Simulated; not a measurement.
CH9BOSi2 can be A, `COB[SiH2][SiH3]`, or B, `CB(O)[SiH2][SiH3]`.

Calculated with an electronic-structure code (gas phase, PBE0-D4/def2-TZVP geometries, no zero-point term in ΔE). CCSD(T)/CBS adds triple-zeta CCSD(T) − MP2 to the extrapolated MP2 energy (def2 sets, frozen cores). DFT in def2-TZVPP. B3LYP here is the variant with VWN-RPA as its local correlation; programs differ in this. Each species was taken in one conformer, which may not be the lowest.

Q: Which is lower in electronic energy at CCSD(T)/CBS, and by how much? (Best estimate.)

A: the program gave: B, by 99.5 kJ/mol.

Q: Give E(B) − E(A) in kJ/mol with PBE-D4, B3LYP-D4, B3LYP, CCSD(T)/def2-TZVPP, PBE0-D4, ωB97M-V, B2PLYP. (Estimate.)

A: the program gave: PBE-D4 -100.5, B3LYP-D4 -94.0, B3LYP -90.7, CCSD(T)/def2-TZVPP -97.0, PBE0-D4 -102.1, ωB97M-V -100.3, B2PLYP -94.3. None reverses the order clearly.

Largest T1 diagnostic: 0.015.

In def2-TZVPP, CCSD(T) changes the Hartree–Fock value by −13.2 kJ/mol (the triples alone add −0.9 kJ/mol) and MP2 changes it by −19.3 kJ/mol. The D4 term adds −3.3 kJ/mol with B3LYP and −1.9 kJ/mol with PBE0; it sums over pairs of atoms, weighted by their polarisabilities, and B3LYP, whose exchange is more repulsive, gets the larger term.

Wall-clock times of runs on species here (14 atoms): PBE-D4/def2-TZVPP single point (2 runs), 2.4 to 3 s each; CCSD(T)/def2-TZVPP single point (2 runs), 7.2 to 16 min each. They ran on 4 threads of Arm Neoverse V2 or Intel Xeon Platinum 8488C. The hosts were shared, so the times are rough. The program was a development build.
